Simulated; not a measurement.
Species: a nucleus of charge 102.1 with 100 electrons. Configuration: [Rn] 5f14. Method: scalar-relativistic Kohn-Sham, PBEsol, spin-polarised, spherical densities, finite nucleus; Fermi nuclear charge, rms radius 5.9 fm (estimated from 0.836 A^(1/3) + 0.57 fm); computed with a radial shooting solver on a logarithmic mesh with Libxc functionals.

Normalised radial functions P(r) = r R(r), r in bohr:

```
   r/bohr * 6p (the largest magnitude, 0.948, reaches the edge; | marks zero)
0.0006623                             *
0.0008833                             *
 0.001188                             *
 0.001584                             *
  0.00213                             *
  0.00284                             *
 0.003819                             |*
 0.005134                             |*
 0.006848                             | *
 0.009207                             | *
  0.01228                             |  *
  0.01651                             |   *
  0.02202                             |    *
   0.0296                             |    *
   0.0398                             |  *
  0.05309                             *
  0.07137                        *    |
   0.0952                      *      |
    0.128                          *  |
   0.1707                             |    *
   0.2295                             |         *
   0.3086                             |  *
   0.4116                   *         |
   0.5533                *            |
    0.738                             *
   0.9922                             |                  *
    1.323                             |                          *
    1.779                             |                     *
    2.392                             |           *
    3.191                             |   *
     4.29                             |*
```

6p: eigenvalue -42.235 eV, 4 radial nodes at r = 0.0517, 0.146, 0.332, 0.733 bohr, <r> = 1.54 bohr, 90 % of the charge inside 2.24 bohr.

The calculation behind this took 0.44 s on one thread (processor not recorded).
